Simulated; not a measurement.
Reactions of C₃H₈Mg, SMILES `C[CH](C)[MgH]`.

Computed with an electronic-structure code on PBE0-D4/def2-TZVP structures; ΔE is electronic, products minus reactants. CBS: MP2 limit from def2 TZ/QZ plus the TZ coupled-cluster correction, frozen cores. This one scheme is used for every species. No spin–orbit coupling; open shells (•) take unrestricted orbitals. For Mg, Se outer-core shells are correlated without core-valence functions, which leaves a few kJ/mol of doubt a bond. Scalar relativity is left out up to krypton. Each species was taken in one conformer, which may not be the lowest. Close contacts that the SMILES don't draw, and that count in the energies: Cl···Al 2.70 Å in `[NH2][AlH][CH2]Cl`.

Problem. Order these by ΔE at CCSD(T)/CBS, lowest first. (An estimate is asked.)
A. `C[CH](C)[MgH]` + H₂ → `C[CH2][MgH]` + CH₄
B. `C[CH](C)[MgH]` → `C[CH]C`• + `[MgH]`•
C. `C[CH](C)[MgH]` + `CC(O)S` → `[MgH][SH]` + `CC(C)C(C)O`
D. `C[CH](C)[MgH]` + H₂O → `[OH][MgH]` + `CCC`
E. `C[CH](C)[MgH]` + `C=C1C[Se]1` → `C/C=C1/C[Se]1` + `C[CH2][MgH]`
F. `C[CH](C)[MgH]` + `[NH2][AlH][CH2]Cl` → `C[CH](C)[Mg][NH2]` + `[AlH2][CH2]Cl`

Solution. C (-2.13 eV), D (-1.77 eV), A (-0.82 eV), E (-0.26 eV), F (+0.46 eV), B (+2.51 eV).

Largest T1 diagnostic: 0.012, for `[MgH]`•.

Wall-clock times of runs on species here: PBE0-D4/def2-TZVP vibrational analysis (15 runs), 0.15 s to 5.2 min each. They ran on 2 to 4 threads of various AMD EPYC, Arm Neoverse and Intel Xeon processors (where recorded). Some shared hosts; development build.
